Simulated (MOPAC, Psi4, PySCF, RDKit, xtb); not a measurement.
Two geometries of SMILES [SiH3]CCl, relaxed at B3LYP-D3(BJ)/def2-SVP with one dihedral held; other torsions can differ between them too.

Structure A

```
8

Si     0.9495    -0.0684    -0.0152
C     -0.9475    -0.1235    -0.0184
Cl    -1.5445    -0.6351    -1.6514
H      1.4182     0.9054    -1.0381
H      1.4195     0.3607     1.3365
H      1.4842    -1.4231    -0.3207
H     -1.3374    -0.8419     0.7173
H     -1.3856     0.8611     0.2009
```

Structure B

```
8

Si     0.9568    -0.0959    -0.0419
C     -0.9473    -0.1400    -0.0478
Cl    -1.5740    -1.3952    -1.1943
H      1.4446     0.8659    -1.0702
H      1.4094     0.3998     1.2932
H      1.5059    -1.4564    -0.2792
H     -1.3402    -0.3909     0.9480
H     -1.3742     0.8285    -0.3456
```

Problem. Which is lower in energy at the level DF-MP2 (frozen core)/cc-pVTZ // B3LYP-D3(BJ)/def2-SVP (Psi4), and by how much?

Solution. A is lower, by 5.06 kJ/mol (dihedral H4–Si1–C2–Cl3: 60° in A, 90° in B).

E(B) − E(A) in kJ/mol at the other levels, on the same two geometries: MMFF94 // B3LYP-D3(BJ)/def2-SVP (RDKit) 4.55; PBE0/def2-TZVP // B3LYP-D3(BJ)/def2-SVP (Psi4) 4.47; PBE0-D3(BJ)/def2-TZVP // B3LYP-D3(BJ)/def2-SVP (Psi4) 4.55; PBE/def2-TZVP // B3LYP-D3(BJ)/def2-SVP (Psi4) 4.32; PBE-D3(BJ)/def2-TZVP // B3LYP-D3(BJ)/def2-SVP (Psi4) 4.40; HF/cc-pVTZ // B3LYP-D3(BJ)/def2-SVP (Psi4) 4.68; UFF // B3LYP-D3(BJ)/def2-SVP (RDKit) 4.07; PM7, restricted, heats of formation // B3LYP-D3(BJ)/def2-SVP (MOPAC) 3.56; PM3, restricted, heats of formation // B3LYP-D3(BJ)/def2-SVP (MOPAC) 2.27; GFN1-xTB // B3LYP-D3(BJ)/def2-SVP (xtb) 5.05; restricted B3LYP/6-31G*, spherical d // B3LYP-D3(BJ)/def2-SVP (PySCF) 4.11; restricted Hartree-Fock/3-21G // B3LYP-D3(BJ)/def2-SVP (PySCF) 4.26; restricted BP86/6-31G*, spherical d // B3LYP-D3(BJ)/def2-SVP (PySCF) 4.17; restricted MP2 (frozen core)/3-21G // B3LYP-D3(BJ)/def2-SVP (PySCF) 4.45.

MMFF94 has few fitted parameters for silicon.
